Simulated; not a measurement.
`BB(C)Cl` + H₂ → `BBCl` + CH₄ at 600 K and 1 bar (hydrogenolysis of a B–C bond).

Program: an electronic-structure code. Geometries: PBE0-D4/def2-TZVP. ΔE: electronic, gas phase. CBS: MP2 limit from def2 TZ/QZ plus the TZ coupled-cluster correction, frozen cores. This one scheme is used for every species.

| species | CCSD(T)/CBS energy (Eh) | H − E (kJ/mol) | S (J/(mol·K)) |
| --- | --- | --- | --- |
| `BB(C)Cl` | -550.43734 | 213.9 | 402.6 |
| H₂ | -1.17544 | 43.9 | 150.8 |
| `BBCl` | -511.15624 | 124.8 | 335.0 |
| CH₄ | -40.46206 | 140.4 | 215.7 |

H − E and S are ideal-gas, rigid-rotor, harmonic terms from PBE0-D4/def2-TZVP, for one conformer and one mirror image of each species. For small species the MP2-based limit differs from directly extrapolated CCSD(T) by up to some mEh (0.8 for H₂); such offsets cancel only in part. 1 Eh = 2625.50 kJ/mol, R = 8.31446 J/(mol·K).

Task: By hand: ΔE, ΔH, ΔS and ΔG.

Result: ΔE = (-511.15624) + (-40.46206) − (-550.43734) − (-1.17544) = -0.00552 Eh = -14.5 kJ/mol. Δ(H − E) = 124.8 + 140.4 − 213.9 − 43.9 = 7.4, so ΔH = -7.1 kJ/mol. ΔS = 335.0 + 215.7 − 402.6 − 150.8 = -2.7 J/(mol·K). ΔG = -7.1 − 600 × (-2.7)/1000 = -5.5 kJ/mol.

Task: By hand: the equilibrium constant, and the temperature at which ΔG would vanish if ΔH and ΔS stayed fixed.

Result: log₁₀ K = −ΔG/(RT ln 10) = 0.5. ΔG = 0 at ΔH/ΔS = 2630 K, far beyond where these terms or the molecules hold.

The number of gas molecules stays the same, so ΔS is small and ΔH decides. The sign of ΔG lies within the doubt. A doubt of 5 kJ/mol in ΔE shifts log₁₀ K by 0.4 here. Other conformers and mirror images would add mixing entropy, several J/(mol·K) or more a flexible species. These are equilibria of isolated gas molecules and say nothing of rates. Largest T1 diagnostic: 0.012 (customary marks: 0.02 for closed shells, 0.045 for open ones).

Wall times of runs on species here (2 to 9 atoms): PBE0-D4/def2-TZVP relaxation (4 runs), 0.15 to 60 s each; PBE0-D4/def2-TZVP vibrational analysis (4 runs), 0.15 s to 2.2 min each. They ran on 2 threads of Arm Neoverse V1 (where recorded). Some hosts were shared, and the program was a development build.
